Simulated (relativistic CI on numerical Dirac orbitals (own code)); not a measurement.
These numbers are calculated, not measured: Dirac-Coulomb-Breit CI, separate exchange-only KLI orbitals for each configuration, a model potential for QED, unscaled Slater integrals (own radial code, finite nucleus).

Configuration list (outside the closed core [Kr] 4d10): 4f¹⁴5s²5p², 4f¹⁴5s²5p5d, 4f¹⁴5s5p³, 4f¹⁴5s²5d², 4f¹⁴5p⁴, 4f¹⁴5s²5p5f, 4f¹⁴5s5p²5d, 4f¹⁴5s²5p5g, 4f¹⁴5s²5f², 4f¹⁴5s5p²5f, 4f¹⁴5p²5d², 4f¹²5s²5p⁴, 4f¹⁴5s²5d5f, 4f¹⁴5s5p²5g, 4f¹⁴5s²5p6s, 4f¹⁴5s5p5d², 4f¹⁴5p³5d, 4f¹³5s²5p³, 4f¹⁴5s²5g², 4f¹⁴5s²5d6s, 4f¹³5s5p⁴, 4f¹⁴5p²5f², 4f¹⁴5s²5d5g, 4f¹⁴5s²5p6p, 4f¹⁴5s5p5d5f, 4f¹⁴5p³5f, 4f¹⁴5s²5f6s, 4f¹⁴5s5p5d6s, 4f¹⁴5p³6s, 4f¹⁴5p²5g², 4f¹³5s²5p5d², 4f¹³5s5p³5d, 4f¹⁴5s5p²6s, 4f¹⁴5s²5p6d, 4f¹³5s²5p²5d, 4f¹⁴5s²5f5g. Levels of other configurations are missing.

At this charge energies of transitions that change n are usually good to better than 1 %, and those within a shell (Δn = 0) to a few per cent.

Outline of the computed level scheme of Rg XLVIII. Lowest level of each configuration: 4f¹⁴5s²5p² ³P0 at 0.000 eV; 4f¹⁴5s5p³ ³P°2 at 360.411 eV; 4f¹⁴5s²5p5d ³F°2 at 416.766 eV; 4f¹⁴5s5p²5d ³D1 at 527.988 eV; 4f¹⁴5s²5p5f ³G3 at 669.349 eV; 4f¹³5s²5p³ ³G5 at 711.292 eV; 4f¹⁴5p⁴ ³P2 at 736.822 eV.

Some strong electric-dipole decays among the lowest 45 levels: 4f¹⁴5s²5p5d ³D°1 → 4f¹⁴5s²5p² ³P0 (9.3e+12 s⁻¹); 4f¹⁴5s²5p5d ³P°0 → 4f¹⁴5s²5p² ³P1 (6.6e+12 s⁻¹); 4f¹⁴5s²5p5d ³F°3 → 4f¹⁴5s²5p² ¹D2 (6.0e+12 s⁻¹); 4f¹⁴5s²5p5d ³P°1 → 4f¹⁴5s²5p² ³P1 (5.8e+12 s⁻¹); 4f¹⁴5s5p³ ¹D°2 → 4f¹⁴5s²5p² ¹D2 (4.9e+12 s⁻¹); 4f¹⁴5s²5p5d ³D°2 → 4f¹⁴5s²5p² ¹D2 (4.4e+12 s⁻¹); 4f¹⁴5s5p³ ³P°1 → 4f¹⁴5s²5p² ¹D2 (3.9e+12 s⁻¹); 4f¹⁴5p⁴ ¹S0 → 4f¹⁴5s5p³ ³D°1 (3.9e+12 s⁻¹).

LS names give the leading component of a level, which can be under half, so a name can repeat, a term be missing and a line seem to break the LS rules.

Run time: the run behind this took 4.8 s on one thread (processor not recorded).
